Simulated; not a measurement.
Program: an electronic-structure code.

Input:

```yaml
crystal:
  periodic: [false, false, false]
  atoms:
    - { symbol: B, position_ang: [0.0, 0.0, 0.0] }
    - { symbol: O, position_ang: [0.0, 0.0, 1.76] }
    - { symbol: H, position_ang: [-0.9095, -0.2814, 2.0971] }
    - { symbol: Cl, position_ang: [1.6108, 0.0, -0.93] }
    - { symbol: H, position_ang: [-1.0305, 0.0, -0.595] }
    - { symbol: Si, position_ang: [0.4799, 2.0806, 0.7095] }
    - { symbol: H, position_ang: [1.5736, 2.0261, 1.6751] }
    - { symbol: H, position_ang: [0.877, 2.9042, -0.4288] }
    - { symbol: H, position_ang: [-0.6992, 2.6635, 1.3432] }
    - { symbol: H, position_ang: [0.2517, 1.0914, 1.7067] }
basis:
  gaussian: { orbitals: "6-31G*" }
hamiltonian:
  xc: pbe0
neb:
  order_check: false
  images: 5
  f_tol: 0.03
  max_iterations: 8
  final_atoms:
    - { symbol: B, position_ang: [0.0, 0.0, 0.0] }
    - { symbol: O, position_ang: [0.0, 0.0, 1.76] }
    - { symbol: H, position_ang: [-0.9095, -0.2814, 2.0971] }
    - { symbol: Cl, position_ang: [1.6108, 0.0, -0.93] }
    - { symbol: H, position_ang: [-1.0305, 0.0, -0.595] }
    - { symbol: Si, position_ang: [0.4799, 2.0806, 0.7095] }
    - { symbol: H, position_ang: [1.5736, 2.0261, 1.6751] }
    - { symbol: H, position_ang: [0.877, 2.9042, -0.4288] }
    - { symbol: H, position_ang: [-0.6992, 2.6635, 1.3432] }
    - { symbol: H, position_ang: [0.2517, 1.0914, 1.7067] }
  initial_path:
    images:
      - { positions_ang: [[0.0, 0.0, 0.0], [0.0, 0.0, 1.76], [-0.9095, -0.2814, 2.0971], [1.6108, 0.0, -0.93], [-1.0305, 0.0, -0.595], [0.4799, 2.0806, 0.7095], [1.5736, 2.0261, 1.6751], [0.877, 2.9042, -0.4288], [-0.6992, 2.6635, 1.3432], [0.2517, 1.0914, 1.7067]] }
      - { positions_ang: [[0.0, 0.0, 0.0], [0.0, 0.0, 1.76], [-0.9095, -0.2814, 2.0971], [1.6108, 0.0, -0.93], [-1.0305, 0.0, -0.595], [0.4799, 2.0806, 0.7095], [1.5736, 2.0261, 1.6751], [0.877, 2.9042, -0.4288], [-0.6992, 2.6635, 1.3432], [0.2517, 1.0914, 1.7067]] }
      - { positions_ang: [[0.0, 0.0, 0.0], [0.0, 0.0, 1.76], [-0.9095, -0.2814, 2.0971], [1.6108, 0.0, -0.93], [-1.0305, 0.0, -0.595], [0.4799, 2.0806, 0.7095], [1.5736, 2.0261, 1.6751], [0.877, 2.9042, -0.4288], [-0.6992, 2.6635, 1.3432], [0.2517, 1.0914, 1.7067]] }
      - { positions_ang: [[0.0, 0.0, 0.0], [0.0, 0.0, 1.76], [-0.9095, -0.2814, 2.0971], [1.6108, 0.0, -0.93], [-1.0305, 0.0, -0.595], [0.4799, 2.0806, 0.7095], [1.5736, 2.0261, 1.6751], [0.877, 2.9042, -0.4288], [-0.6992, 2.6635, 1.3432], [0.2517, 1.0914, 1.7067]] }
      - { positions_ang: [[0.0, 0.0, 0.0], [0.0, 0.0, 1.76], [-0.9095, -0.2814, 2.0971], [1.6108, 0.0, -0.93], [-1.0305, 0.0, -0.595], [0.4799, 2.0806, 0.7095], [1.5736, 2.0261, 1.6751], [0.877, 2.9042, -0.4288], [-0.6992, 2.6635, 1.3432], [0.2517, 1.0914, 1.7067]] }
      - { positions_ang: [[0.0, 0.0, 0.0], [0.0, 0.0, 1.76], [-0.9095, -0.2814, 2.0971], [1.6108, 0.0, -0.93], [-1.0305, 0.0, -0.595], [0.4799, 2.0806, 0.7095], [1.5736, 2.0261, 1.6751], [0.877, 2.9042, -0.4288], [-0.6992, 2.6635, 1.3432], [0.2517, 1.0914, 1.7067]] }
      - { positions_ang: [[0.0, 0.0, 0.0], [0.0, 0.0, 1.76], [-0.9095, -0.2814, 2.0971], [1.6108, 0.0, -0.93], [-1.0305, 0.0, -0.595], [0.4799, 2.0806, 0.7095], [1.5736, 2.0261, 1.6751], [0.877, 2.9042, -0.4288], [-0.6992, 2.6635, 1.3432], [0.2517, 1.0914, 1.7067]] }
  n_images: 5
```

Launched with:

```bash
$ dft run input.yaml --threads 1 --pin off --max-ram 2048MiB --backend cpu --events-out ev --progress --plain --runs-dir out
```

Problem. What happens when this is run?

Solution. The program refused the input.

```
Error: YAML parse error: error: line 43 column 3: unknown field `n_images`, expected one of images, spring, climbing, order_check, relax_end_points, f_tol, exx_force_gate, max_iterations, max_displacement, density_extrapolation, optimiser, initial_path, freeze_fraction, magnetization_jump, magnetization_bend, levels_near_fermi, parallel_images, constraints, final_atoms
  --> <input>:43:3
   |
41 |       - { positions_ang: [[0.0, 0.0, 0.0], [0.0, 0.0, 1.76], [-0.90…
42 |       - { positions_ang: [[0.0, 0.0, 0.0], [0.0, 0.0, 1.76], [-0.90…
43 |   n_images: 5
   |   ^ unknown field `n_images`, expected one of images, spring, climbing, order_check, relax_end_points, f_tol, exx_force_gate, max_iterations, max_displacement, density_extrapolation, optimiser, initial_path, freeze_fraction, magnetization_jump, magnetization_bend, levels_near_fermi, parallel_images, constraints, final_atoms
```

Time and hardware: the PBE0/6-31G* path search behind this (10 atoms in its input) lasted 0.02 s of wall time on one thread of Intel Xeon Platinum 8488C (Sapphire Rapids). The host was shared with other jobs. The program was a development build.
